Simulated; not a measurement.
Trial structure: TaF4 (intended: SMILES [F][Ta]([F])([F])[F]), bond Ta1-F3 stretched by 1.4 A.

```xyz
5

Ta    -0.0141     0.1916    -0.2032
F      0.4946     1.3583    -1.4953
F      0.1767    -2.0129     2.1269
F     -0.4521    -1.0678    -1.4356
F     -0.2051     1.5308     1.0074
```
Charge 0, spin multiplicity 2.

Task: Describe the outcome of relaxing it with PBE0/def2-TZVP with def2 ECPs, unrestricted.

Result: After 11 energy evaluations the energy has fallen by 117.1 kcal/mol and the intended bonds are there. Against the start: Newly counted as bonds: Ta1–F3 (3.21 → 1.86 Å). The end point (D2d): minimum.

Final geometry:
Bonds (Å): Ta1–F2 1.864, Ta1–F3 1.864, Ta1–F4 1.864, Ta1–F5 1.864; angles (°): F2–Ta1–F3 140.3, F2–Ta1–F4 96.6, F2–Ta1–F5 96.6, F3–Ta1–F4 96.6, F3–Ta1–F5 96.6, F4–Ta1–F5 140.3.

At the end point <S²> = 0.75. Spin–orbit coupling is left out, which matters for heavy atoms. The multiplicity was held at 2; other spin states were not compared, and one may lie lower. Bonds are judged by distance (1.2 times the sum of covalent radii, 1.32 for bridging hydrogen, 1.5 where pieces are held stiffly; atoms across a flat four-ring of two O, N, S or halogen bridges, and doubly bridged s-block atoms, are not joined).
